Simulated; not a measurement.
Input (SVWN5/def2-TZVPD):

Input:
```yaml
crystal:
  periodic: [false, false, false]
  atoms:
    - {symbol: C, position_ang: [2.05138966, -1.21546272, -0.33073949]}
    - {symbol: C, position_ang: [1.73696216, 0.11493678, 0.28849803]}
    - {symbol: C, position_ang: [0.46805525, 0.65845792, 0.47603676]}
    - {symbol: C, position_ang: [-0.83239356, 0.30600869, 0.12624755]}
    - {symbol: C, position_ang: [-1.96414939, 1.25240776, 0.38496655]}
    - {symbol: C, position_ang: [-1.22434257, -0.85620951, -0.73609525]}
    - {symbol: H, position_ang: [1.69948151, -1.31816083, -1.36985024]}
    - {symbol: H, position_ang: [3.13588724, -1.37738922, -0.35804507]}
    - {symbol: H, position_ang: [1.62348854, -2.08680524, 0.20645389]}
    - {symbol: H, position_ang: [2.55590034, 0.59684171, 0.81304403]}
    - {symbol: H, position_ang: [0.50266030, 1.59952960, 1.03419412]}
    - {symbol: H, position_ang: [-2.38980866, 1.70404229, -0.54044256]}
    - {symbol: H, position_ang: [-2.82960826, 0.76938054, 0.87904765]}
    - {symbol: H, position_ang: [-1.65317999, 2.08478047, 1.02509324]}
    - {symbol: H, position_ang: [-1.54143622, -0.55112189, -1.75817984]}
    - {symbol: H, position_ang: [-0.42175866, -1.58130854, -0.85938186]}
    - {symbol: H, position_ang: [-2.09475536, -1.40062229, -0.32541816]}
basis:
  gaussian:
    orbitals: def2-TZVPD
hamiltonian:
  xc: {name: SVWN5}
total_charge: -1
output: {forces: true}
```

Output:

```
Functional definition: SVWN5
integrals: 0.29 GiB planned
1605 factors; their error is unknown
0.24 GiB of the device are held for the grids
1.85 GiB of device memory are held for the factors and their scratch space
mean field: 2.16 GiB planned
mean field evaluation 1: about -6323.1620 eV, gradient 8.7e1 eV
mean field evaluation 2: about -6203.0034 eV, gradient 2.1e2 eV
mean field evaluation 4: about -6341.1649 eV, gradient 2.3e1 eV
mean field evaluation 8: about -6342.4573 eV, gradient 4.1e-1 eV
mean field evaluation 16: about -6342.3759 eV, gradient 5.5e-4 eV
mean field -6342.37585046 eV, -233.0780134877 hartree, gradient 2.1e-5 eV, S^2 0.000000; 1 other end points of the search recorded, 0 dependent functions left out
the calculation of the forces begins
reference -6342.37591381 eV, -233.0780158155 hartree; 24, 24 occupied and 297, 297 virtual orbitals, 1605 factors
Total energy: -6342.37591381 eV, -233.0780158155 hartree
Atom 0 at     2.051390    -1.215463    -0.330739 Å, force    -0.192583     0.632057     0.271515 eV/Å
Atom 1 at     1.736962     0.114937     0.288498 Å, force    -0.305887    -0.488549    -0.292707 eV/Å
Atom 2 at     0.468055     0.658458     0.476037 Å, force    -0.046552    -0.370325    -0.266912 eV/Å
Atom 3 at    -0.832394     0.306009     0.126248 Å, force    -0.272556    -0.028962    -0.113630 eV/Å
Atom 4 at    -1.964149     1.252408     0.384967 Å, force     0.554750    -0.554348    -0.113390 eV/Å
Atom 5 at    -1.224343    -0.856210    -0.736095 Å, force     0.118085     0.629654     0.462502 eV/Å
Atom 6 at     1.699482    -1.318161    -1.369850 Å, force    -0.125772    -0.016278    -0.282347 eV/Å
Atom 7 at     3.135887    -1.377389    -0.358045 Å, force     0.275152    -0.029889    -0.005837 eV/Å
Atom 8 at     1.623489    -2.086805     0.206454 Å, force    -0.153915    -0.234071     0.167174 eV/Å
Atom 9 at     2.555900     0.596842     0.813044 Å, force     0.267816     0.181063     0.159915 eV/Å
Atom 10 at     0.502660     1.599530     1.034194 Å, force    -0.018174     0.323751     0.197020 eV/Å
Atom 11 at    -2.389809     1.704042    -0.540443 Å, force    -0.099075     0.099195    -0.302266 eV/Å
Atom 12 at    -2.829608     0.769381     0.879048 Å, force    -0.205452    -0.145291     0.113571 eV/Å
Atom 13 at    -1.653180     2.084780     1.025093 Å, force     0.147491     0.234015     0.195805 eV/Å
Atom 14 at    -1.541436    -0.551122    -1.758180 Å, force    -0.102315     0.131853    -0.283480 eV/Å
Atom 15 at    -0.421759    -1.581309    -0.859382 Å, force     0.379629    -0.253433    -0.023290 eV/Å
Atom 16 at    -2.094755    -1.400622    -0.325418 Å, force    -0.220641    -0.110442     0.116356 eV/Å
Dipole moment:    -0.207885    -0.151425    -0.046337 e Å
```

It need not be the lowest isomer of its formula. Whether it binds its extra electron was not tested at this geometry.
